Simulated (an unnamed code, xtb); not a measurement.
Two structures of CH6ClInSn

Structure X: a singlet given by its coordinates. Structure Y: `[CH3][In]([Cl])[SnH3]`, a singlet. Both are isolated molecules in the gas phase, relaxed with B3LYP-D3(BJ)/def2-SVP.

X (Å):

```xyz
10

C    -2.4242    0.4118   -0.1866
Cl   -1.5985   -1.0841   -3.5322
In   -1.0157   -1.0211   -0.9893
Sn    0.6981    0.2470   -3.5869
H    -3.3365   -0.0984    0.1535
H    -1.9721    0.9492    0.6595
H    -2.6783    1.1254   -0.9822
H    -0.3385   -2.5598   -0.6449
H     1.5882   -1.3014   -3.4708
H     0.4474    0.1403   -1.6542
```

Close contacts (Å): C1–In3 2.16, Cl2–In3 2.61, Cl2–Sn4 2.66, In3–Sn4 3.36, C1–H5 1.10, C1–H6 1.10, C1–H7 1.10, In3–H8 1.72, In3–H10 1.98, Sn4–H9 1.79, Sn4–H10 1.95.

Y (Å):

```csv
atom,x (Å),y (Å),z (Å)
C,-3.4038,1.6335,-0.4478
Cl,-2.4774,-1.6981,-1.9430
In,-1.7189,0.3402,-0.9211
Sn,1.0699,0.3652,-0.6841
H,-3.9346,1.8590,-1.3846
H,-3.0746,2.5650,0.0324
H,-4.0803,1.0819,0.2217
H,1.8010,0.2082,-2.2337
H,1.5957,-0.9483,0.2953
H,1.6445,1.8248,0.0301
```

Quicker runs give these differences E(Y) − E(X): GFN2-xTB +0.570 eV; HF/STO-3G −2.248 eV (at GFN2-xTB geometries); r2SCAN-D4/def2-SVP −0.161 eV (at GFN2-xTB geometries).

Q: Estimate E(Y) − E(X) at the level CCSD(T)/def2-SVP + ΔMP2/def2-TZVPP.

A: Calculated at CCSD(T)/def2-SVP + ΔMP2/def2-TZVPP: E(Y) − E(X) = −0.190 eV, so structure Y lies lower.

Level by level:

```csv
level,geometry,E(Y) − E(X) (eV),departure from the last row (eV),"job, with rough time for the two"
GFN2-xTB,GFN2-xTB,+0.570,+0.760,optimisation
HF/STO-3G,GFN2-xTB,−2.248,−2.059,"single point, 2.8 s"
r2SCAN-D4/def2-SVP,GFN2-xTB,−0.161,+0.029,"single point, 3.8 s"
B3LYP-D3(BJ)/def2-SVP,B3LYP-D3(BJ)/def2-SVP,−0.048,+0.142,"optimisation, 5.2 min"
HF/def2-SVP,B3LYP-D3(BJ)/def2-SVP,−0.433,−0.244,part of the CCSD(T) run
MP2/def2-SVP,B3LYP-D3(BJ)/def2-SVP,−0.357,−0.167,part of the CCSD(T) run
CCSD(T)/def2-SVP,B3LYP-D3(BJ)/def2-SVP,−0.283,−0.093,single point
CCSD(T)/def2-SVP + ΔMP2/def2-TZVPP,B3LYP-D3(BJ)/def2-SVP,−0.190,,"single point, 55 s"
```

GFN2-xTB puts the two in the other order. The largest departure from CCSD(T)/def2-SVP + ΔMP2/def2-TZVPP is that of HF/STO-3G, 2.059 eV. The last row adds to CCSD(T) the change of the MP2 difference between the two basis sets, here +0.093 eV.

With harmonic frequencies from B3LYP-D3(BJ)/def2-SVP (ideal gas, rigid rotor, one conformer each, 298.15 K, 1 atm): on the last row, ΔE + ΔZPE = −0.175 eV. A mode under 50 cm⁻¹ makes harmonic enthalpies and free energies unreliable, so none is given.

The correlated steps freeze 14 core orbitals; the filled d shell of In and Sn is correlated, in a basis made for valence electrons. Atoms past krypton carry core potentials in the def2 sets, other sets are all-electron and non-relativistic, and no spin–orbit term is included. Programs: unnamed code, xtb 6.7.1; the last row on 2 threads of Intel(R) Xeon(R) Platinum 8488C (Sapphire Rapids) on a shared host.

Wall-clock times with 10 atoms in the input: unnamed code (12 runs), 1.3 s to 3.6 min each. They ran on 2 threads of Intel Xeon Platinum 8488C (Sapphire Rapids). The times give a sense of scale. The machines were shared with other jobs. The unnamed code was a development build.
